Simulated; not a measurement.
Results of a calculation; reference values are marked as such.
Ionisation of the californium ion Cf2+, [Rn] 5f10, to Cf3+, [Rn] 5f9, under several functionals. Dirac Kohn-Sham, spin-unpolarised, spherical densities, point nucleus; open shells fill j = l - 1/2 first; a radial shooting solver on a logarithmic mesh with Libxc functionals.

functional                                        E(Cf2+) (hartree)  Exc (hartree)  IE (eV)  -e(HOMO) (eV)  <r> HOMO (bohr)  IE error (eV)
PBEsol                                                  -33100.7353      -531.6462   24.280         17.264            1.211         +1.880
PW91                                                    -33111.1048      -542.1082   24.328         17.319            1.212         +1.928
LDA (Slater exchange, Perdew-Zunger correlation)        -33092.3332      -523.1713   24.511         17.502            1.212         +2.111
LDA (Slater exchange, Perdew-Wang correlation)          -33092.3196      -523.1575   24.514         17.504            1.212         +2.114
PBE                                                     -33108.5761      -539.5555   24.254         17.243            1.211         +1.854
BLYP                                                    -33110.0058      -540.9764   24.071         17.091            1.215         +1.671
exchange-only LDA                                       -33081.8297      -512.5668   22.886         15.954            1.220         +0.486
B86b exchange with PBE correlation                      -33110.5614      -541.5588   24.268         17.257            1.211         +1.868

NIST Atomic Spectra Database: 22.4 eV (semi-empirical). Closest: exchange-only LDA. The Delta-SCF values span 1.63 eV, the total energies 29.28 hartree. The highest occupied level is 5f7/2. Spin polarisation and multiplet splitting are left out, so open shells lie too high by an amount that depends on their filling.

Beside tabulated values, note that spin-unpolarised runs miss the spin-polarisation part of the exchange energy of open shells.

Timing: 16 timed runs behind this took 0.16 to 0.18 s of wall time each (median 0.17 s), on one thread (processor not recorded).
